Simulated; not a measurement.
An input meant for the cluster CuI2⁻ (charge -1, triplet).

```yaml
crystal:
  periodic: [false, false, false]
  atoms:
    - {symbol: Cu, position_ang: [-0.000196, 0.000103, -0.000261]}
    - {symbol: I, position_ang: [-1.143858, -2.143024, 0.023296]}
    - {symbol: I, position_ang: [1.144053, 2.142921, -0.023035]}
basis:
  gaussian: {orbitals: def2-TZVPD}
total_charge: -1
magnetization: {spin_polarized: true, initial_magnetization: 2}
hamiltonian: {xc: {name: HF}}
correlation: {active_space: {window: {electrons: 6, orbitals: 2}}}
scf: {omitted_lower_state_checks: [starts]}
output: {forces: true}
```

```sh
$ dft run in.yaml --threads 4 --pin off --events-out ev --progress --plain --max-ram 3916MiB
```

Output, abridged:

```
Error: invalid value for `correlation.active_space`: it starts from restricted Hartree–Fock orbitals; set hamiltonian.xc: hf without magnetization.spin_polarized
```

In the def2 sets I takes a core potential; there is no spin–orbit coupling.

Timing: the calculation behind this (3 atoms in its input) lasted 0.05 s of wall time on 4 threads of Arm Neoverse V2. The host was shared, so the time is rough. The program was a development build.
